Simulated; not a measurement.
The numbers below are computed, except where a source is named.
Effect of the nuclear size on neutral mendelevium, [Rn] 5f13 7s2. Code: a radial shooting solver on a logarithmic mesh with Libxc functionals. Model: Dirac Kohn-Sham, relativistic LDA (MacDonald-Vosko exchange, VWN5 correlation), spin-unpolarised, spherical densities, finite nucleus; open shells fill j = l - 1/2 first; Fermi nuclear charge, rms radius 5.89 fm. The rms radius is varied about that value; shifts are against it.

| rms radius (fm) | total energy shift (eV) | density at nucleus (e/bohr^3) | 1s1/2 shift (meV) | 2s1/2 shift (meV) | 5p1/2 shift (meV) | 6s1/2 shift (meV) | 6p1/2 shift (meV) | 7s1/2 shift (meV) | 7p1/2 (empty) shift (meV) |
|---|---|---|---|---|---|---|---|---|---|
| 5.0908 | -221 | 1.444e+07 | -82300 | -15300 | -25.8 | -52.7 | -0.570 | -2.21 | 1.46 |
| 5.6741 | -61.0 | 1.337e+07 | -22700 | -4230 | -7.16 | -14.6 | -0.161 | -0.609 | 0.404 |
| 5.8921 | 0 | 1.302e+07 | 0.000 | 0.000 | 0.000 | 0.000 | 0.000 | 0.000 | 0.000 |
| 6.1219 | 65.0 | 1.267e+07 | 24200 | 4510 | 7.66 | 15.5 | 0.175 | 0.649 | -0.430 |
| 6.9468 | 304 | 1.158e+07 | 113000 | 21100 | 36.0 | 72.5 | 0.846 | 3.03 | -2.01 |

Slopes of the eigenvalues against <r^2> in GHz/fm^2, as finite differences over the two radii next to the reference (eigenvalue slopes, not the field-shift constants of lines): 1s1/2 2150000, 2s1/2 400000, 5p1/2 678, 6s1/2 1380, 6p1/2 15.4, 7s1/2 57.6, 7p1/2 (empty) -38.2.

Run times: 5 timed runs behind this took 0.25 s of wall time each, on one thread (processor not recorded).
